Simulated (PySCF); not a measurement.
Someone meant to run SVWN5/STO-3G (PySCF) on C8H10, charge -1, doublet, geometry from GFN2-xTB (a state made from the parent by changing its charge; the spin is typed, not shown lowest) (in this run its highest filled SCF level lies above zero, so its values depend strongly on the basis, on diffuse functions most of all).

PySCF was given this input:
```python
from pyscf import gto, scf, dft

mol = gto.Mole()
mol.atom = '''
C     5.51740270    0.17328019    0.14824525
C     2.68841553    0.05697827    0.11329553
C     1.30458415    1.23615457   -1.95794735
C    -1.30238475    1.12691287   -1.97979939
C    -2.68831611   -0.05909111   -0.11456482
C    -5.51759348   -0.16922511   -0.14580917
C    -1.30448318   -1.23830089    1.95665796
C     1.30246642   -1.12864883    1.97875651
H     6.35034956   -0.70013707   -1.54452730
H     6.21395197    2.13190048    0.20218590
H     6.27401844   -0.80806452    1.79962602
H     2.34397441    2.18087245   -3.45158503
H    -2.31488788    2.01878614   -3.54379715
H    -6.21734795   -2.12688105   -0.15381002
H    -6.34931717    0.74535708    1.52633289
H    -6.27249247    0.77562924   -1.81911159
H    -2.34377072   -2.18520202    3.44898403
H     2.31497418   -2.02062037    3.54269523
'''
mol.basis = 'sto-3g'
mol.charge = -1
mol.spin = 1
mol.verbose = 4
mol.build()

mf = dft.UKS(mol)
mf.xc = 'lda,vwn'
mf.kernel()
mf.analyze()
```

What the program printed (banner, timings and long lists left out):

```
spin density of  0 C =      0.00000
spin density of  1 C =      0.00001
spin density of  2 C =      0.99616
spin density of  3 C =     -0.02262
spin density of  4 C =     -0.00013
spin density of  5 C =     -0.00000
spin density of  6 C =      0.00482
spin density of  7 C =     -0.00257
spin density of  8 H =      0.00000
spin density of  9 H =      0.00000
spin density of  10 H =     -0.00000
spin density of  11 H =      0.00023
spin density of  12 H =      0.02631
spin density of  13 H =      0.00000
spin density of  14 H =      0.00000
spin density of  15 H =     -0.00000
spin density of  16 H =     -0.00221
spin density of  17 H =     -0.00000
 ** Mulliken pop alpha/beta on meta-lowdin orthogonal AOs **
 ** Mulliken pop       alpha | beta **
In total            30.00000 | 29.00000
 ** Mulliken atomic charges   ( Nelec_alpha | Nelec_beta ) **
charge of  0C =     -4.00000  (     5.00000      5.00000 )
charge of  1C =     -3.99922  (     4.99962      4.99961 )
charge of  2C =      0.95067  (     3.02274      2.02658 )
charge of  3C =      3.80505  (     1.08616      1.10879 )
charge of  4C =      3.99549  (     1.00219      1.00232 )
charge of  5C =      4.00002  (     0.99999      0.99999 )
charge of  6C =      1.82453  (     2.09015      2.08532 )
charge of  7C =     -3.89904  (     4.94824      4.95081 )
charge of  8H =     -1.00000  (     1.00000      1.00000 )
charge of  9H =     -1.00000  (     1.00000      1.00000 )
charge of  10H =     -1.00000  (     1.00000      1.00000 )
charge of  11H =     -0.95581  (     0.97802      0.97779 )
charge of  12H =     -0.80028  (     0.91329      0.88698 )
charge of  13H =      0.99999  (     0.00000      0.00000 )
charge of  14H =      0.99999  (     0.00000      0.00000 )
charge of  15H =      0.99999  (     0.00000      0.00000 )
charge of  16H =     -0.92144  (     0.95962      0.96183 )
charge of  17H =     -0.99995  (     0.99997      0.99997 )

WARN: System has nonzero charge -1; the dipole moment is origin-dependent.
Location of origin: [0. 0. 0.]

Dipole moment(X, Y, Z, Debye): -556.05406, 24.51326, -84.32368
```

### Question
Find the mistake and give the fix.

### Answer
Coordinates in bohr were typed where the program reads ångström. The run doesn't converge: `SCF not converged.`. Mend: convert the coordinates to ångström or declare the unit.
```diff
 mol.atom = '''
-C     5.51740270    0.17328019    0.14824525
-C     2.68841553    0.05697827    0.11329553
-C     1.30458415    1.23615457   -1.95794735
-C    -1.30238475    1.12691287   -1.97979939
-C    -2.68831611   -0.05909111   -0.11456482
-C    -5.51759348   -0.16922511   -0.14580917
-C    -1.30448318   -1.23830089    1.95665796
-C     1.30246642   -1.12864883    1.97875651
-H     6.35034956   -0.70013707   -1.54452730
-H     6.21395197    2.13190048    0.20218590
-H     6.27401844   -0.80806452    1.79962602
-H     2.34397441    2.18087245   -3.45158503
-H    -2.31488788    2.01878614   -3.54379715
-H    -6.21734795   -2.12688105   -0.15381002
-H    -6.34931717    0.74535708    1.52633289
-H    -6.27249247    0.77562924   -1.81911159
-H    -2.34377072   -2.18520202    3.44898403
-H     2.31497418   -2.02062037    3.54269523
+    C     2.919684    0.091696    0.078448
+    C     1.422648    0.030152    0.059953
+    C     0.690356    0.654145   -1.036101
+    C    -0.689192    0.596337   -1.047665
+    C    -1.422596   -0.031270   -0.060625
+    C    -2.919785   -0.089550   -0.077159
+    C    -0.690303   -0.655281    1.035419
+    C     0.689236   -0.597255    1.047113
+    H     3.360460   -0.370497   -0.817329
+    H     3.288282    1.128153    0.106992
+    H     3.320068   -0.427609    0.952321
+    H     1.240378    1.154068   -1.826500
+    H    -1.224986    1.068296   -1.875297
+    H    -3.290079   -1.125497   -0.081393
+    H    -3.359914    0.394426    0.807701
+    H    -3.319260    0.410445   -0.962632
+    H    -1.240270   -1.156359    1.825124
+    H     1.225032   -1.069266    1.874714
 '''
```
The mended run converges to -304.03756 Eh.
